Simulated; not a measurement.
`Cc1csc(-c2sc(-c3sc(-c4sccc4C)cc3C)cc2C)c1`. The state is a triplet with charge 0. Geometry r2SCAN-D4/def2-SVP, that of the neutral singlet; atoms count from 1.

```csv
atom,x (Å),y (Å),z (Å)
C1,0.1930,2.7412,-6.8711
C2,-0.6456,1.9481,-5.9138
C3,-1.8855,1.4203,-6.2114
S4,-2.5712,0.5613,-4.8846
C5,-1.1833,0.8910,-3.8689
C6,-1.0861,0.4295,-2.5060
S7,0.2981,0.9246,-1.5613
C8,-0.2418,0.0429,-0.1529
C9,0.5043,0.0038,1.0761
S10,-0.0415,-1.0683,2.3446
C11,1.2488,-0.5894,3.4190
C12,1.4030,-1.1342,4.7448
S13,2.7275,-0.5631,5.7367
C14,2.2818,-1.5902,7.0419
C15,1.1705,-2.3381,6.7364
C16,0.6529,-2.0943,5.4309
C17,-0.5526,-2.8001,4.8871
C18,2.0502,0.3556,2.7890
C19,1.6507,0.7006,1.4767
C20,2.3864,1.7011,0.6377
C21,-1.4459,-0.5920,-0.4382
C22,-1.9348,-0.3858,-1.7499
C23,-3.2190,-0.9826,-2.2412
C24,-0.2552,1.6425,-4.5799
H25,0.3944,3.7523,-6.4804
H26,-0.3032,2.8480,-7.8462
H27,1.1699,2.2581,-7.0382
H28,-2.4334,1.4892,-7.1519
H29,2.8649,-1.5862,7.9628
H30,0.7231,-3.0558,7.4283
H31,-1.3622,-2.0953,4.6328
H32,-0.9462,-3.5111,5.6277
H33,-0.3194,-3.3646,3.9686
H34,2.9232,0.7989,3.2751
H35,2.8317,1.2356,-0.2579
H36,1.7215,2.5059,0.2833
H37,3.1999,2.1624,1.2156
H38,-1.9760,-1.1994,0.2998
H39,-3.0648,-1.6037,-3.1392
H40,-3.6699,-1.6155,-1.4638
H41,-3.9536,-0.2056,-2.5126
H42,0.6956,1.9623,-4.1451
```

Single mean-field runs in def2-TZVP are fitted with def2-universal-jkfit. At PBE0-D4/def2-TZVP a singlet of charge 0 lies 1.85 eV below the triplet at the same geometry.

Estimate the Mulliken populations of the heavy atoms from the PBE0/def2-TZVP orbitals of the program.


```csv
atom,charge (e),spin (α − β)
C1,-0.42,0.00
C2,0.06,-0.08
C3,-0.19,0.19
S4,0.01,0.04
C5,0.01,-0.09
C6,0.13,0.36
S7,-0.09,0.06
C8,0.11,0.14
C9,0.06,0.18
S10,-0.09,0.06
C11,0.18,0.36
C12,-0.03,-0.10
S13,0.01,0.03
C14,-0.19,0.21
C15,-0.17,-0.09
C16,-0.03,0.22
C17,-0.40,-0.02
C18,-0.19,-0.04
C19,0.01,0.20
C20,-0.41,-0.02
C21,-0.26,0.25
C22,0.07,-0.07
C23,-0.42,0.00
C24,-0.25,0.21
```
Mulliken values depend strongly on the basis.

Where does the spin sit?

Summed by element: C 1.83, S 0.19, H -0.02, of 2 unpaired in all. Largest on single atoms: C6 0.36, C11 0.36, C21 0.25.

And the Mayer bond orders between heavy atoms (over 0.3)?

C1–C2 0.94 (1.50 Å); C2–C3 1.62 (1.38 Å); C2–C24 1.30 (1.42 Å); C3–S4 1.24 (1.72 Å); S4–C5 1.26 (1.75 Å); C5–C6 1.10 (1.44 Å); C5–C24 1.38 (1.39 Å); C6–S7 1.24 (1.75 Å); C6–C22 1.22 (1.40 Å); S7–C8 1.16 (1.75 Å); C8–C9 1.25 (1.44 Å); C8–C21 1.17 (1.39 Å); C9–S10 1.23 (1.75 Å); C9–C19 1.14 (1.40 Å); S10–C11 1.16 (1.75 Å); C11–C12 1.08 (1.44 Å); C11–C18 1.22 (1.39 Å); C12–S13 1.27 (1.75 Å); C12–C16 1.33 (1.40 Å); S13–C14 1.24 (1.72 Å); C14–C15 1.62 (1.37 Å); C15–C16 1.34 (1.43 Å); C16–C17 0.95 (1.50 Å); C18–C19 1.50 (1.41 Å); C19–C20 0.95 (1.50 Å); C21–C22 1.47 (1.41 Å); C22–C23 0.94 (1.50 Å).
